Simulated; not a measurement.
Reactions of `[SiH3]NCS`.

Isolated molecules relaxed with PBE0-D4/def2-TZVP; ΔE leaves out vibrations. CCSD(T)/CBS is the MP2 limit (def2-TZVPP, def2-QZVPP) plus CCSD(T) − MP2 in def2-TZVPP, frozen cores. This one scheme is used for every species, atoms too. DFT in def2-TZVPP. B3LYP here is the variant with VWN-RPA as its local correlation; programs differ in this. No spin–orbit coupling; open shells (•) take unrestricted orbitals. Spin–orbit coupling would lower the free atoms: a little for C, S, Si. def2 core potentials past Kr. For As, Se, Te outer-core shells are correlated without core-valence functions, so the limit isn't a true one: a few kJ/mol of doubt a bond, and 10 to 20 or more in all where bonds break to atoms. Scalar relativity is left out up to krypton. Each species was taken in one conformer, which may not be the lowest.

| reaction | CCSD(T)/CBS(def2) (kJ/mol) |
| --- | --- |
| `[SiH3]NCS` + `C=C[SiH](F)OC` → `C=C[SiH](F)O[SiH3]` + `CNCS` | ? |
| `[SiH3]NCS` → C• + 7 H• + N• + S• + Si• | 3610 |
| `[SiH3]NCS` + `CO[AsH2]` → `CO[AsH][SiH3]` + `NCS` | ? |
| `[SiH3]NCS` + `O[Si](O)(F)O[SiH3]` → `O[Si](F)(O[SiH3])O[SiH3]` + `NCS` | ? |
| `[SiH3]NCS` → `C[SiH](N)S` | -202 |
| `[SiH3]NCS` + `C=C=C[SiH3]` → `C=C=C([SiH3])[SiH3]` + `NCS` | 30 |
| `[SiH3]NCS` + `[SiH3]S` → `[SiH3]SCS` + `N[SiH3]` | -22 |
| `[SiH3]NCS` + `ClB[SeH]` → `[SiH3][Se]BCl` + `NCS` | -9 |
| `[SiH3]NCS` + H₂Te → `SC[TeH]` + `N[SiH3]` | -37 |
| `[SiH3]NCS` → `NCS` + `[SiH2]` | 285 |

Question: Fill in the missing values. (Estimate.)

Answer: The calculation gave: `[SiH3]NCS` + `C=C[SiH](F)OC` → `C=C[SiH](F)O[SiH3]` + `CNCS`: -85.0 kJ/mol; `[SiH3]NCS` + `CO[AsH2]` → `CO[AsH][SiH3]` + `NCS`: +33.0 kJ/mol; `[SiH3]NCS` + `O[Si](O)(F)O[SiH3]` → `O[Si](F)(O[SiH3])O[SiH3]` + `NCS`: -54.4 kJ/mol.

Largest T1 diagnostic: 0.014, for `[SiH2]`.

Wall-clock times of runs on species here (3 to 14 atoms): PBE0-D4/def2-TZVPP single point (20 runs), 0.25 to 8.5 s each on 2 to 4 threads, plus one NVIDIA H100 GPU for 3 of the runs; PBE0-D4/def2-TZVP vibrational analysis (15 runs), 0.9 s to 13 min each on 2 to 4 threads, plus one NVIDIA H100 GPU for one of the runs. They ran on various AMD EPYC and Arm Neoverse processors (where recorded). Some hosts and some GPUs were shared, and the program was a development build.
